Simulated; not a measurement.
## What each rung costs, and what it gives

Saddle point of C2H12N2Si2, closed shell (C₂H₁₂N₂Si₂ (CN[SiH]([SiH3])NC) → CH₇NSi₂ ([CH3][N][SiH][SiH3]) + CH₅N ([CH3][NH2]) (still joined by a long Si–N bond); bonds formed: N2–H6; bonds broken: N4–H6; bonds weakened to dative contacts: Si1–N2), PBE0-D4/def2-TZVP structure:

Si1  (-0.522, -0.391, -0.044)
N2  (0.908, 0.286, -1.026)
C3  (0.739, 0.714, -2.412)
N4  (-0.381, 0.996, 0.842)
C5  (-0.994, 1.588, 1.989)
H6  (0.676, 1.097, -0.180)
H7  (-1.596, -0.608, -1.073)
Si8  (0.087, -2.481, 0.860)
H9  (1.797, -0.175, -0.873)
H10  (0.694, -0.138, -3.093)
H11  (-0.197, 1.269, -2.492)
H12  (1.558, 1.368, -2.716)
H13  (-1.025, 0.920, 2.862)
H14  (-2.025, 1.921, 1.807)
H15  (-0.432, 2.476, 2.301)
H16  (-0.713, -2.772, 2.082)
H17  (1.527, -2.455, 1.255)
H18  (-0.101, -3.616, -0.090)
(Å)

Barriers are electronic and count from the start structure reached by relaxing down the imaginary mode.

Program: an electronic-structure code. Basis: as named in each row. Cores are frozen in the correlated methods. B3LYP uses VWN-RPA correlation. Extrapolation: Hartree–Fock as exp(−7.88 √X), correlation as X^−2.97.

Times are rough, for one single point on 2 threads of a shared host (AMD EPYC 7R13), with one NVIDIA H100 (or a share of it) where marked.

The estimate by CCSD(T) at an estimated basis limit (MP2 extrapolated from triple and quadruple zeta, plus CCSD(T) − MP2 in triple zeta) is 49.91 kcal/mol.

```tsv
method	basis	time (s)	barrier (kcal/mol)	method less estimate
HF	STO-3G	under 1	86.27	36.36
PBE-D4	STO-3G	1	47.88	-2.03
SPW92	def2-SVP	2	38.15	-11.76
B3LYP-D4	6-31G	3	47.78	-2.13
PBE-D4	def2-SVP	3	41.30	-8.61
PBE0-D4	def2-SVP	4	46.62	-3.29
PBE-D4	def2-TZVPP	6 (H100)	42.84	-7.07
SPW92	def2-TZVPP	7 (H100)	39.92	-9.99
BHLYP-D4	def2-TZVPP	8 (H100)	54.96	5.05
r2SCAN-D4	def2-TZVPP	9 (H100)	46.75	-3.17
BLYP-D4	def2-TZVPP	9 (H100)	45.47	-4.44
B3LYP-D4	def2-TZVPP	9 (H100)	49.31	-0.60
MP2	def2-QZVPP	10 (H100)	48.22	-1.69
PBE0-D4	def2-TZVPP	10 (H100)	47.76	-2.15
wB97X-V	def2-TZVPP	10 (H100)	51.74	1.83
CCSD(T)	def2-SVP	11 (H100)	50.00	0.09
r2SCAN0-D4	def2-TZVPP	11 (H100)	50.10	0.19
CAM-B3LYP-D4	def2-TZVPP	11 (H100)	51.38	1.47
wB97M-V	def2-TZVPP	11 (H100)	50.72	0.81
B2PLYP	def2-TZVPP	12 (H100)	49.37	-0.54
RPA on PBE	def2-TZVPP	14 (H100)	49.36	-0.55
wB97M-V	def2-SVP	15	49.25	-0.66
B97M-V	def2-TZVPP	15 (H100)	49.97	0.06
PBE-QIDH	def2-TZVPP	16 (H100)	49.98	0.07
CCSD(T)	def2-TZVPP	34 (H100)	49.99	0.08
```

All methods are single points on the PBE0-D4 structures.

The T1 diagnostic stays at or below 0.015.

Labels in which every atom is bracketed show which atoms are joined, not bond orders.
